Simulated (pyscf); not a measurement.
**H₃C–Ga(CH₃)–CH₃ (SMILES [CH3][Ga]([CH3])[CH3]), singlet**

Gas-phase minimum from PySCF at ωB97X-D3(BJ)/def2-SVP, one conformer. 

```
Ga
C 1 1.9741
H 2 1.1009 1 113.06
H 2 1.1026 3 108.66 1 -124.06
H 2 1.1046 3 107.63 4 -114.99
C 1 1.9742 2 120.21 3 -167.22
H 6 1.1007 1 113.25 2 5.84
H 6 1.1033 7 108.39 1 -123.10
H 6 1.1040 7 108.04 8 -114.90
C 1 1.9743 2 119.90 3 13.23
H 10 1.1008 1 113.16 2 169.66
H 10 1.1029 11 108.56 1 123.75
H 10 1.1044 11 107.80 12 114.94
```

Properties at ωB97X-D3(BJ)/def2-SVP:

- Harmonic wavenumbers, unscaled = 17, 22, 39, 152, 152, 157, 537, 588, 591, 609, 611, 657, 738, 772, 772, 1236, 1237, 1240, 1437, 1438, 1439, 1444, 1445, 1447, 3055, 3055, 3056, 3144, 3144, 3144, 3170, 3170, 3171 cm⁻¹
- Zero-point energy = 67.0 kcal/mol
- Rotational symmetry number = 1, as taken for this geometry with slightly twisted methyl groups (the ideal C3h shape has 3, which would lower the entropy below by R ln 3)
- Entropy of this conformer at 298 K and 1 atm, rigid rotor and harmonic oscillator, modes under 100 cm⁻¹ raised to 100 = 368.5 J/(mol K)
- Dipole moment = 0.01 D

Single-point totals, which compare only within one level:

| level | total energy (hartree) |
|---|---|
| ωB97X-D3(BJ)/def2-TZVP | -2044.68340 |
| PBE/def2-TZVP | -2044.16630 |
| r²SCAN/def2-TZVP | -2044.54910 |
| B3LYP-D3(BJ)/def2-TZVP | -2044.71480 |
| PBE0-D3(BJ)/def2-TZVP | -2044.23947 |
| M06-2X/def2-TZVP | -2044.56566 |
| ωB97M-D3(BJ)/def2-TZVP | -2044.69466 |

The lowest mode is so soft that the shape along it may change with the basis. Soft torsions are taken as harmonic, which can shift the entropy by several J/(mol K). Elements up to Kr have no core potential and no relativistic terms here.
